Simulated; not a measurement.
Basis sets compared for Fe(mmp)2 (C10H22FeO4). Charge 0, multiplicity 5. Geometry r2SCAN-D4/def2-SVP. The program on 2 threads of AMD EPYC 7R13 on a shared host and a share (18 GiB) of an NVIDIA H100 80GB HBM3; times are rough, and most runs start from earlier orbitals.

```xyz
37

Fe   -0.217    0.444   -0.121
O    -0.324   -0.151   -1.875
C     0.791   -0.013   -2.705
C     0.775    1.372   -3.369
C     0.787   -1.120   -3.761
C     2.059   -0.159   -1.835
O     1.857    0.658   -0.679
C     2.868    0.592    0.313
H    -0.184    1.507   -3.891
H     0.861    2.158   -2.601
H     1.597    1.499   -4.094
H    -0.101   -1.007   -4.401
H     0.727   -2.103   -3.268
H     1.686   -1.092   -4.400
H     2.979    0.163   -2.362
H     2.179   -1.213   -1.513
H     2.477    1.129    1.187
H     3.799    1.060   -0.051
H     3.074   -0.457    0.594
O    -0.062    0.940    1.660
C    -1.042    0.525    2.565
C    -2.198    1.536    2.577
C    -0.429    0.387    3.960
C    -1.563   -0.856    2.112
O    -1.808   -0.758    0.707
C    -2.200   -1.957    0.059
H    -1.795    2.538    2.789
H    -2.683    1.565    1.588
H    -2.962    1.291    3.334
H    -0.078    1.373    4.301
H     0.442   -0.286    3.918
H    -1.150   -0.003    4.698
H    -2.493   -1.155    2.632
H    -0.788   -1.630    2.287
H    -2.175   -1.747   -1.019
H    -3.215   -2.255    0.377
H    -1.492   -2.775    0.287
```

Single mean-field runs in def2-TZVP are fitted with def2-universal-jkfit.

Binding counts from free atoms (Fe quintet, O triplet, C triplet, H doublet) in the same basis, without a counterpoise term.

| level | functions | energy (Eh) | HOMO (eV) | LUMO (eV) | binding per atom (eV) | wall time |
| --- | --- | --- | --- | --- | --- | --- |
| PBE-D4/def2-SVP | 337 | -1957.2294 | -3.06 | -2.29 | 4.31 | 7 s |
| PBE0-D4/def2-SVP | 337 | -1957.3194 | -5.30 | -0.09 | 4.23 | 8 s |

(1) Estimate the rows for PBE-D4/def2-TZVP (with forces), PBE0-D4/def2-TZVP (with forces).

Answers

(1) 
```tsv
level	functions	energy (Eh)	HOMO (eV)	LUMO (eV)	binding per atom (eV)	wall time
PBE-D4/def2-TZVP (with forces)	611	-1958.1807	-3.38	-2.56	4.24	9 s
PBE0-D4/def2-TZVP (with forces)	611	-1958.2534	-5.47	-0.35	4.17	13 s
```
